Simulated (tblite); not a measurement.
Computed with GFN2-xTB (tblite): harmonic, unscaled wavenumbers at the GFN2-xTB geometry, gas phase. The method is semi-empirical: single wavenumbers can be off by several per cent or more. Modes of hydrogen on silicon can be 10 to 20 % off. One conformer each. Open shells enter through the occupations alone, without spin polarisation, and single modes of such species can be off by tens of per cent. Thermal functions are those of the rigid rotor and harmonic oscillator, without mixing of conformers.

Question: Order these by their ideal-gas entropy at 298.15 K and 1 bar, highest first (J/(mol K)).
A. `c1oc(OC)c[c]1` [radical]
B. `[CH2]CC(Cl)Cl` [radical]
C. `F[SiH2][Si@@H]1[CH][SiH2]N1[SiH3]` [radical]
D. `C[SiH2]` [radical]
E. `F[SiH2]` [radical]
F. `C=C/C(O/C=C/F)=C\[C]=[N-]` [radical]

Answer: C (479.2), F (439.4), B (356.0), A (340.5), D (270.8), E (252.7).

| SMILES | atoms | mass (u) | symmetry number | modes under 300 cm⁻¹ | ZPE (kJ/mol) | S translation (J/(mol K)) | S rotation | S vibration | S spin | S | Cp |
| --- | --- | --- | --- | --- | --- | --- | --- | --- | --- | --- | --- |
| F[SiH2][Si@@H]1[CH][SiH2]N1[SiH3] | 16 | 165.98 | 1 | 8 | 227.3 | 172.6 | 126.9 | 173.9 | 5.8 | 479.2 | 197.6 |
| C=C/C(=C\[C]=[N-])O/C=C/F | 16 | 139.04 | 1 | 8 | 280.9 | 170.4 | 126.7 | 136.6 | 5.8 | 439.4 | 168.5 |
| [CH2]CC(Cl)Cl | 10 | 110.98 | 1 | 4 | 178.9 | 167.6 | 115.0 | 67.7 | 5.8 | 356.0 | 101.6 |
| COc1c[c]co1 | 12 | 97.03 | 1 | 4 | 227.9 | 165.9 | 111.9 | 57.0 | 5.8 | 340.5 | 104.5 |
| C[SiH2] | 7 | 45.02 | 1 | 1 | 133.5 | 156.3 | 88.0 | 20.6 | 5.8 | 270.8 | 64.0 |
| F[SiH2] | 4 | 48.99 | 1 | 0 | 44.4 | 157.4 | 83.4 | 6.1 | 5.8 | 252.7 | 48.4 |

Entropies and Cp are for 298.15 K and 1 bar.

Run times: 6 timed runs behind this (GFN2-xTB harmonic vibrations; inputs of 4 to 16 atoms) took 0.03 to 0.68 s of wall time each (median 0.22 s), on one thread of Arm Neoverse V1 or Arm Neoverse V2. The hosts were shared with other jobs.
